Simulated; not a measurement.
A set of 12 reactions (ligand exchange), with CCSD(T)/CBS values in kJ/mol:

```
                                                                                            reaction     ΔE
                                             `[SiH3]OB(Cl)Cl` + `N=C=O` → `O=C=NB(Cl)Cl` + `O[SiH3]`   38.8
                                                                `COB(F)OC` + H–F → `COB(F)F` + CH₃OH   -8.6
                                    `O[SiH]([SiH3])[GaH2]` + `C=N` → `C=[N][GaH2]` + `O[SiH2][SiH3]`  -15.9
                                                      `C[SiH](N)CS` + CH₃NH₂ → `CN[SiH](C)N` + CH₃SH  -60.3
                                                         `[GaH2][SeH]` + `BN` → `B[NH][GaH2]` + H₂Se   74.5
                                `[CH3][Al]([F])[F]` + `[OH][GeH3]` → `[CH3][Al]([F])[O][GeH3]` + H–F   28.8
                         `[SiH3]B[SiH2][SiH3]` + `O[SiH](O)S` → `O[SiH](O)S[SiH3]` + `B[SiH2][SiH3]`  -71.4
                                              `[AlH2][SiH2][ZnH]` + H–F → `F[SiH2][AlH2]` + `[ZnH2]`  -69.1
                                          `O[Si](O)([SiH3])Br` + CH₃OH → `CO[Si](O)([SiH3])Br` + H₂O   -7.3
                                         `BOC(C)[SiH3]` + `C=N[SiH2]N` → `C=N[SiH2]N[SiH3]` + `BOCC`  -76.6
`[SiH3][SiH2][SiH2][SiH2][SiH2][SiH3]` + `B[SeH]` → `B[Se][SiH2][SiH3]` + `[SiH3][SiH2][SiH2][SiH3]`  -41.0
`[SiH3]OB(Cl)Cl` + `[OH][Al]([O][SiH3])[O][SiH3]` → `[SiH3][O][Al]([O][SiH3])[O][SiH3]` + `OB(Cl)Cl`  -19.1
```

Calculated with an electronic-structure code (gas phase, PBE0-D4/def2-TZVP geometries, no zero-point term in ΔE). CBS: MP2 limit from def2 TZ/QZ plus the TZ coupled-cluster correction, frozen cores. This one scheme is used for every species. Functionals use def2-TZVPP. B3LYP here is the variant with VWN-RPA as its local correlation; programs differ in this. For Br, Ga, Ge, Se outer-core shells are correlated without core-valence functions, which leaves a few kJ/mol of doubt a bond. Scalar relativity is left out up to krypton. Each species was taken in one conformer, which may not be the lowest.

(1) Give the mean, mean absolute and largest difference (level minus CCSD(T)/CBS, kJ/mol) for: PBE-D4, PBE0-D4, ωB97X-V, ωB97M-V, B2PLYP, r2SCAN, PBE0, B3LYP, HF/def2-TZVPP, CCSD/def2-TZVPP, CCSD(T)/def2-TZVPP, MP2/def2-QZVPP, HF/CBS(def2), CCSD/CBS(def2). (Best estimate.)

The largest T1 diagnostic in the set is 0.018, for `N=C=O` (customary mark 0.02).

CCSD(T)/CBS is a level of theory with its own doubt, and the functionals carry their triple-zeta basis error, so these figures describe this set and don't rank the functionals.

Answers

(1) Computed: 
```tsv
level	mean	mean absolute	largest
PBE-D4	6.1	8.0	14.3
PBE0-D4	4.1	6.0	11.1
ωB97X-V	-0.5	2.8	-12.1
ωB97M-V	-0.3	2.4	-9.7
B2PLYP	-2.8	5.0	-12.6
r2SCAN	0.8	4.1	-8.0
PBE0	3.2	6.1	10.8
B3LYP	-1.9	6.9	-14.0
HF/def2-TZVPP	-9.6	12.6	-36.9
CCSD/def2-TZVPP	-1.7	2.6	-8.2
CCSD(T)/def2-TZVPP	-0.6	1.8	-3.2
MP2/def2-QZVPP	-3.1	3.4	-9.5
HF/CBS(def2)	-10.3	13.4	-40.1
CCSD/CBS(def2)	-1.1	1.7	-5.2
```

Wall times of runs on species here (2 to 20 atoms): PBE-D4/def2-TZVPP single point (44 runs), 0.2 to 4.5 s each on 2 to 8 threads, plus one NVIDIA H100 GPU for 3 of the runs; B97M-V/def2-TZVPP single point (38 runs), 0.45 to 13 s each on 2 to 8 threads, plus one NVIDIA H100 GPU for 2 of the runs; wB97M-V/def2-TZVPP single point (44 runs), 0.55 to 16 s each on 2 to 8 threads, plus one NVIDIA H100 GPU for 3 of the runs; CCSD(T)/def2-QZVPP single point (11 runs), 0.75 s to 3.2 min each on 2 to 4 threads, plus one NVIDIA H100 GPU for one of the runs; PBE0-D4/def2-TZVP relaxation (44 runs), 0.76 s to 2.4 min each on 2 to 8 threads, plus one NVIDIA H100 GPU for 3 of the runs; PBE0-D4/def2-TZVP vibrational analysis (37 runs), 0.8 s to 3.6 min each on 2 to 8 threads, plus one NVIDIA H100 GPU for one of the runs. They ran on various AMD EPYC, Arm Neoverse and Intel Xeon processors (where recorded). Some hosts and some GPUs were shared, and the program was a development build.
